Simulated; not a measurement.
Species: Cf I. Configuration: [Rn] 5f10 7s2 (the NIST ground configuration).

Method: scalar-relativistic Kohn-Sham, PBE, spin-unpolarised, spherical densities, point nucleus; computed with a radial shooting solver on a logarithmic mesh with Libxc functionals.

Energy parts (Ry):
part                        energy
total                  -65891.4936
kinetic                 80038.4694
electron-nucleus      -169161.4887
Hartree                 24292.0997
exchange-correlation    -1060.5741

Orbitals (lengths in bohr, moments of r in powers of bohr; <r^-3> diverges for s and p1/2; r(90%) holds 90 % of the orbital's charge):
orbital,occ.,eigenvalue (Ry),<1/r>,<r^-3>,r(90%),<r^2>
1s,2,-9983.782,139.0,-,0.0231,0.0002169
2s,2,-1913.251,32.76,-,0.0814,0.003215
2p,6,-1548.319,26.21,62540,0.0809,0.002992
3s,2,-492.6087,11.98,-,0.197,0.02063
3p,6,-392.9126,10.16,15560,0.210,0.02279
3d,10,-315.4544,9.355,1622,0.198,0.01909
4s,2,-129.9932,5.243,-,0.412,0.09394
4p,6,-97.55704,4.520,4230,0.453,0.1119
4d,10,-68.06459,4.080,407.1,0.479,0.1211
4f,14,-37.85980,3.741,93.35,0.485,0.1159
5s,2,-29.58184,2.413,-,0.829,0.3873
5p,6,-19.27109,2.054,1072,0.947,0.4993
5d,10,-9.29302,1.721,86.07,1.12,0.6788
5f,10,-0.29876,1.132,9.582,1.96,1.839
6s,2,-4.13772,1.019,-,1.85,1.894
6p,6,-1.77428,0.7786,157.3,2.42,3.117
7s,2,-0.29195,0.3166,-,5.86,17.70

The highest occupied level is 7s at -3.972 eV. The density falls to 0.001 e/bohr^3 at r = 5.07 bohr.

Timing: the run behind this took 0.22 s (wall time) on one thread (processor not recorded).
